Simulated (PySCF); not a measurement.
Here is a job for PySCF.
```python
from pyscf import gto, scf, dft, solvent

mol = gto.M(
    atom='''
B    -0.28815060   -0.29454981    0.78064520
H    -0.47881058   -0.76518549    1.83678655
N     0.98382457   -0.44020935    0.16419041
C     2.11016370   -0.75971609   -0.00883486
O     3.21005899   -1.02482053   -0.26958104
N    -1.27829445    0.40469835    0.11400652
C    -1.11124868    1.00950741   -1.18796953
C    -2.60367372    0.61243769    0.64682380
H    -1.82622663    0.58662075   -1.90049467
H    -1.28208512    2.08908287   -1.13273920
H    -0.10237104    0.82842269   -1.54863028
H    -2.81308743    1.68218000    0.74734433
H    -3.35688488    0.18066789   -0.01992569
H    -2.69041195    0.14472753    1.62358620
''',
    basis='6-31g',
    verbose=3,
)

mf = dft.RKS(mol)
mf.xc = 'm062x'
mf = mf.PCM()
mf.with_solvent.method = 'IEF-PCM'
mf.with_solvent.eps = 8.93
mf.with_solvent.r_probe = 0.5
mf.kernel()
```

What does this run give for the HOMO energy, total energy, Mulliken (on the basis functions themselves) charges in atom order, number of basis functions?


| Item | Value |
|---|---|
| HOMO energy | -8.25 eV |
| total energy | -327.9383 Eh |
| Mulliken (on the basis functions themselves) charges in atom order | B1 0.51, H2 -0.03, N3 -0.40, C4 0.39, O5 -0.38, N6 -0.57, C7 -0.28, C8 -0.27, H9 0.17, H10 0.17, H11 0.19, H12 0.17, H13 0.17, H14 0.18 |
| number of basis functions | 77 |
